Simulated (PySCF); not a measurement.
**Correlation energy of Cf(3+) (californium, charge +3)**

[Rn] 5f9, one real determinant. Calculation: PySCF 2.14, in cc-pwCVTZ-X2C; the spin-free X2C one-electron Hamiltonian (Gaussian nucleus). Frozen: [Kr] 4d10 4f14; 35 electrons correlated.

MP2 pair energies summed by pair of shells (mhartree):

| pair | energy | share (%) |
| --- | --- | --- |
| 5d-5f | -328.25 | 19.3 |
| 5f-6p | -291.16 | 17.1 |
| 5f-5f | -255.52 | 15.0 |
| 5d-5d | -164.16 | 9.7 |
| 5d-6p | -119.92 | 7.1 |
| 6p-6p | -113.35 | 6.7 |
| 5p-5d | -104.29 | 6.1 |
| 5p-5f | -63.89 | 3.8 |
| 5f-6s | -60.40 | 3.6 |
| 5d-6s | -43.66 | 2.6 |
| 6s-6p | -33.18 | 2.0 |
| 5p-5p | -27.56 | 1.6 |
| 5s-5d | -23.04 | 1.4 |
| 5p-6p | -18.97 | 1.1 |
| 5s-5p | -15.66 | 0.9 |
| 5s-5f | -11.58 | 0.7 |
| 5p-6s | -10.99 | 0.6 |
| 6s-6s | -5.33 | 0.3 |
| 5s-6p | -2.91 | 0.2 |
| 5s-5s | -2.78 | 0.2 |
| 5s-6s | -1.48 | 0.1 |

Total MP2 correlation energy: -1698.1 mhartree.

Same-spin part -635.33 and opposite-spin part -1062.7 mhartree; SCS-MP2 scales them by 1/3 and 6/5 to -1487.1 mhartree.

The reference is one real determinant that mixes LS terms of this configuration.

The PySCF run behind this needed 27 s (wall time) on one thread of Arm Neoverse V1. The host was shared, so the time is rough. Work shared with other runs, such as the integrals, isn't counted.
